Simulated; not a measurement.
Reactions of `CB[CH2][AlH2]`.

Gas-phase electronic energies from the program, PBE0-D4/def2-TZVP geometries. CCSD(T)/CBS adds triple-zeta CCSD(T) − MP2 to the extrapolated MP2 energy (def2 sets, frozen cores). This one scheme is used for every species. Functionals use def2-TZVPP. Elements past krypton have def2 core potentials. For In, Se outer-core shells are correlated without core-valence functions, which leaves a few kJ/mol of doubt a bond. Scalar relativity is left out up to krypton. One conformer a species, not always the lowest. Close contacts that the SMILES don't draw, and that count in the energies: In···N 2.39 Å in `N[SiH2][NH][InH2]`; Se···B 2.35 Å in `CBC[SeH]`.

| reaction | PBE0-D4 (eV) | CCSD(T)/CBS(def2) (eV) |
| --- | --- | --- |
| `CB[CH2][AlH2]` + `N[SiH3]` → `[AlH2][NH][SiH3]` + `CBC` | -0.75 | -0.82 |
| `CB[CH2][AlH2]` + `CB[SiH2]O` → `CB[SiH2][AlH2]` + `CBCO` | 1.83 | 2.05 |
| `CB[CH2][AlH2]` + HCl → `[AlH2][CH2]Cl` + `BC` | 1.27 | 1.23 |
| `CB[CH2][AlH2]` + `N[SiH2][NH][InH2]` → `C[BH][InH2]` + `N[SiH2]N[CH2][AlH2]` | 2.09 | 2.29 |
| `CB[CH2][AlH2]` + `C[SiH2]O` → `CBC[SiH2]O` + `[CH3][AlH2]` | 0.19 | 0.19 |
| `CB[CH2][AlH2]` + H₂Se → `CBC[SeH]` + `[AlH3]` | 0.59 | 0.59 |
| `CB[CH2][AlH2]` + CH₃OH → `CBOC` + `[CH3][AlH2]` | -1.13 | -1.17 |
| `CB[CH2][AlH2]` + `NCS` → `CBSCN` + `[CH3][AlH2]` | -0.84 | -0.80 |

Largest T1 diagnostic: 0.014, for `CB[SiH2][AlH2]`.

Wall-clock times of runs on species here (2 to 14 atoms): PBE0-D4/def2-TZVPP single point (23 runs), 0.2 to 5.5 s each; PBE0-D4/def2-TZVP vibrational analysis (21 runs), 1.5 s to 4.5 min each. They ran on 2 to 4 threads of various AMD EPYC, Arm Neoverse and Intel Xeon processors (where recorded). Some hosts were shared with other jobs. The program was a development build.
